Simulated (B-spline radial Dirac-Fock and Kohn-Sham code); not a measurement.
## Scattering functions of Th³⁴⁺

System: thorium as Th³⁴⁺, [Kr] 4d10 4f10.

Input file task.json (cfg lists n, l and occupation; rrms is the nuclear radius in fm):

```json
{"items": [{
  "Z": 90,
  "q": 34,
  "cfg": [[1, 0, 2], [2, 0, 2], [2, 1, 6], [3, 0, 2], [3, 1, 6], [3, 2, 10], [4, 0, 2], [4, 1, 6], [4, 2, 10], [4, 3, 10]],
  "A": 232,
  "rrms": 5.7848,
  "do": ["scatter"],
  "s": [0.0, 0.04, 0.05, 0.06, 0.07, 0.09, 0.11, 0.14, 0.17, 0.21, 0.25, 0.31, 0.38, 0.47, 0.58, 0.71, 0.88, 1.08, 1.32, 1.63, 2.0, 2.46, 3.02],
  "pz": [0, 0.1, 0.14, 0.2, 0.28, 0.4, 0.57, 0.8, 1.1, 1.6, 2.3, 3.2, 4.5, 6.4, 9.1, 13.0, 18.0, 26.0, 36.0, 52.0, 73.0],
  "hv_scatter": [2000, 10000, 20000, 50000, 100000, 200000, 500000, 1000000]
}]}
```

Launch: `python xray_run.py task.json out`

The computed values come from a radial atomic solver: configuration-average Dirac-Fock orbitals. f₀ is the Fourier transform of the spherical electron density, S the Waller-Hartree incoherent function, and s = sin θ/λ.

| s (Å⁻¹) | f₀ | S |
| --- | --- | --- |
| 0 | 56.000 | 0.000 |
| 0.04 | 55.950 | 0.036 |
| 0.05 | 55.922 | 0.056 |
| 0.06 | 55.887 | 0.081 |
| 0.07 | 55.847 | 0.110 |
| 0.09 | 55.747 | 0.182 |
| 0.11 | 55.623 | 0.271 |
| 0.14 | 55.391 | 0.437 |
| 0.17 | 55.105 | 0.640 |
| 0.21 | 54.643 | 0.968 |
| 0.25 | 54.091 | 1.358 |
| 0.31 | 53.105 | 2.049 |
| 0.38 | 51.734 | 2.998 |
| 0.47 | 49.670 | 4.401 |
| 0.58 | 46.789 | 6.315 |
| 0.71 | 43.055 | 8.729 |
| 0.88 | 37.997 | 11.917 |
| 1.08 | 32.323 | 15.477 |
| 1.32 | 26.521 | 19.325 |
| 1.63 | 21.067 | 23.668 |
| 2 | 17.111 | 28.157 |
| 2.46 | 14.333 | 32.839 |
| 3.02 | 11.935 | 37.227 |

f₀ starts at the number of electrons, 56, and has fallen to half at s ≈ 1.26 Å⁻¹. The sum of ⟨r²⟩ over the electrons is 4.253 bohr².
